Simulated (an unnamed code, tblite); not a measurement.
Cost and result up the ladder for W(NMe)2F2 (C₂H₆F₂N₂W) (13 atoms). Charge 0, multiplicity 1. Geometry: PBE0-D4/def2-SVP.

```xyz
13

W     0.9157   -0.4934    1.0990
N     0.4391   -1.3874   -0.3170
C    -0.1892   -1.7019   -1.5484
H     0.5659   -1.9088   -2.3263
H    -0.8166   -2.6038   -1.4427
H    -0.8326   -0.8793   -1.9078
N     0.1519    1.0696    1.0250
C    -0.6387    2.1482    0.5543
H    -1.4082    2.4166    1.2984
H    -0.0127    3.0409    0.3834
H    -1.1509    1.9044   -0.3932
F     2.7765   -0.2120    0.9819
F     0.1999   -1.3933    2.5934
```

The unnamed code on 4 threads of Arm Neoverse V1 on a shared host; xTB runs through tblite. Times are rough, summed over both states, and most runs start from the orbitals of an earlier one. PBE0-D4/def2-TZVP serves as the yardstick here, not as an exact answer. Differences are given only for rows in sets of like size (and for xTB, whose basis is part of the method), since another set adds its own error. The other state is a doublet.

In the def2 sets W takes a core potential; there is no spin–orbit coupling. The xTB rows come from tblite. Correlated methods freeze 6 core orbitals; core or outer-core shells of W are correlated, in sets that lack core-valence functions. The rows differ in basis, and correlated rows in double-zeta sets carry the largest basis error. In CCSD on the charge 1 doublet the largest single amplitude is 0.15, so its Hartree–Fock determinant may place the open shell otherwise than the density functionals do.

Run but left out: HF/def2-SVP, MP2/def2-SVP (charge +1 doublet: ⟨S²⟩ 1.26, where a pure state has 0.75).

Correlated methods converge slowly with the basis, most of all in double-zeta sets.

Raw xTB energies of ions are shifted by several eV.

| level | functions | wall time |
| --- | --- | --- |
| GFN1-xTB | 45 | – |
| GFN2-xTB | 39 | – |
| BLYP-D4/def2-TZVP | 262 | 12 s |
| PBE-D4/def2-TZVP (with forces) | 262 | 12 s |
| PBE0-D4/def2-TZVP | 262 | 24 s |
| CCSD(T)/def2-SVP | 146 | 6.6 min |

Q: Estimate what each level gives for the vertical IE (eV).

A: 
| level | vertical IE (eV) | difference from PBE0-D4/def2-TZVP (eV) | remarks |
| --- | --- | --- | --- |
| GFN1-xTB | 13.44 | 4.34 | – |
| GFN2-xTB | 12.99 | 3.88 | – |
| BLYP-D4/def2-TZVP | 8.79 | -0.32 | – |
| PBE-D4/def2-TZVP (with forces) | 8.87 | -0.24 | – |
| PBE0-D4/def2-TZVP | 9.11 | 0.00 | – |
| CCSD(T)/def2-SVP | 9.14 | – | spin-contaminated (⟨S²⟩ 1.26) (+1 doublet), test for broken spin undecided (singlet) |
